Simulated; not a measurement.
Reaction (formal exchange of groups at the Si–O bond): `O[SiH](F)C[SiH3]` + SiH₄ → `F[SiH]([SiH3])C[SiH3]` + H₂O

Calculated with an electronic-structure code (gas phase, PBE0-D4/def2-TZVP geometries, no zero-point term in ΔE). CCSD(T)/CBS is the MP2 limit (def2-TZVPP, def2-QZVPP) plus CCSD(T) − MP2 in def2-TZVPP, frozen cores. This one scheme is used for every species. DFT in def2-TZVPP. B3LYP here is the variant with VWN-RPA as its local correlation; programs differ in this. Each species was taken in one conformer, which may not be the lowest.

```tsv
level	ΔE (kJ/mol)	difference from CCSD(T)/CBS
PBE-D4	99.4	-20.1
r2SCAN-D4	120.4	0.9
PBE0-D4	106.0	-13.5
B3LYP-D4	120.5	1.0
ωB97X-V	121.4	1.9
ωB97M-V	127.3	7.8
B2PLYP	130.8	11.3
PBE	104.5	-15.0
r2SCAN	122.0	2.5
PBE0	110.9	-8.6
B3LYP	128.8	9.3
HF/def2-TZVPP	150.1	30.6
MP2/def2-TZVPP	129.6	10.1
SCS-MP2/def2-TZVPP	133.7	14.2
CCSD/def2-TZVPP	127.4	7.9
CCSD(T)/def2-TZVPP	124.0	4.5
HF/def2-QZVPP	150.8	31.3
MP2/def2-QZVPP	127.3	7.8
SCS-MP2/def2-QZVPP	131.4	11.9
HF/CBS(def2)	150.9	31.4
MP2/CBS(def2)	125.1	5.6
CCSD/CBS(def2)	122.8	3.3
CCSD(T)/CBS	119.5	0
```

Largest T1 diagnostic among the species: 0.012.

In def2-TZVPP, CCSD(T) changes the Hartree–Fock value by −26.1 kJ/mol (the triples alone add −3.3 kJ/mol) and MP2 changes it by −20.5 kJ/mol. From PBE to PBE0 (25 % exact exchange), in def2-TZVPP and without D4, ΔE moves by +6.4 kJ/mol.

CCSD(T)/CBS has its own doubt, a few kJ/mol and more with outer-core shells, so smaller differences from it don't rank the levels.

Wall times of runs on species here (3 to 14 atoms): B97M-V/def2-TZVPP single point (2 runs), 0.55 to 2 s each on 2 threads; MP2/def2-QZVPP single point (2 runs), 3.8 to 50 s each on 2 to 4 threads, plus one NVIDIA H100 GPU for one of the runs. They ran on AMD EPYC 7R13 or Arm Neoverse V1 (where recorded). Some hosts and some GPUs were shared, so the times are rough. The program was a development build.
